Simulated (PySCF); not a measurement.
# Bk(65+) (berkelium, charge +65) across methods

[Ar] 3d10 4s2 4p2, high-spin 3P determinant. All numbers are calculated (PySCF 2.14, the spin-free X2C one-electron Hamiltonian (Gaussian nucleus), in an uncontracted even-tempered set (17 s from 11 bohr⁻², ratio 2.5; 14 p from 14 bohr⁻², ratio 2.5; 7 d from 25 bohr⁻², ratio 2.5; 4 f from 65 bohr⁻², ratio 2.7; 4 g from 97 bohr⁻², ratio 2.7)). The B2PLYP total includes its PT2 part (frozen core); its orbital energies are those of the SCF part.

```tsv
method	E (hartree)	mean ε 4s α (eV)	mean ε 4s β (eV)	mean ε 4p α (eV)	Σ⟨r²⟩ (bohr²)	⟨S²⟩
r2SCAN	-28358.73	-5079.5	-5058.5	-4617.6	0.7275	2.000
PBE0	-28358.71	-5088.6	-5068.6	-4624.6	0.7272	2.000
r2SCANh	-28358.45	-5084.4	-5061.8	-4621.3	0.7275	2.000
B2PLYP	-28358.33	-5103.4	-5076.4	-4635.6	0.7273	2.000
PBE	-28359.67	-5075.3	-5061.3	-4614.6	0.7271	2.000
UHF	-28354.06522	-5127.1	-5088.6	-4653.2	0.7276	2.000
LDA	-28340.48	-5074.2	-5061.1	-4614.3	0.7274	2.000
```

Spin-orbit coupling is strong in this species (close to jj coupling), so the high-spin LS determinant is a model state, not a physical level.
